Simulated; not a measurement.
Valence configurations of neutral thorium (all share [Rn]). All-electron calculation, Dirac Kohn-Sham, BLYP, spin-unpolarised, spherical densities, finite nucleus; open shells fill j = l - 1/2 first; Fermi nuclear charge, rms radius 5.7848 fm. Program: a radial shooting solver on a logarithmic mesh with Libxc functionals. Energies are relative to 6d2 7s2; eigenvalues in eV.

valence          E (eV)  e(5f5/2)  e(6d3/2)  e(7p1/2)  e(7s1/2)
6d2 7s2           0.000         -    -3.068         -    -4.164
6d4               2.657         -    -1.962         -         -
6d2 7s1 7p1       2.700         -    -3.822    -1.973    -4.740
5f1 6d2 7s1       2.020    -0.300    -1.895         -    -3.569
6d3 7s1           1.221         -    -2.452         -    -3.789
5f1 6d1 7s1 7p1   2.943    -1.987    -3.098    -1.860    -4.444
6d2 7p2           5.532         -    -4.501    -2.352         -
5f1 6d1 7s2       0.427    -1.075    -2.365         -    -3.869
6d2.5 7s1.5       0.580         -    -2.746         -    -3.968

NIST lists [Rn] 6d2 7s2 as the ground configuration; this level of theory agrees among the configurations tried. The energies are those of spherical spin-averaged densities, not of single terms. No valid solution was reached for [Rn] 5f2 6d1 7s1.

Timing: 10 timed runs behind this (1 unconverged or failed) lasted 0.19 to 2.2 s of wall time each (median 0.21 s), on one thread (processor not recorded).
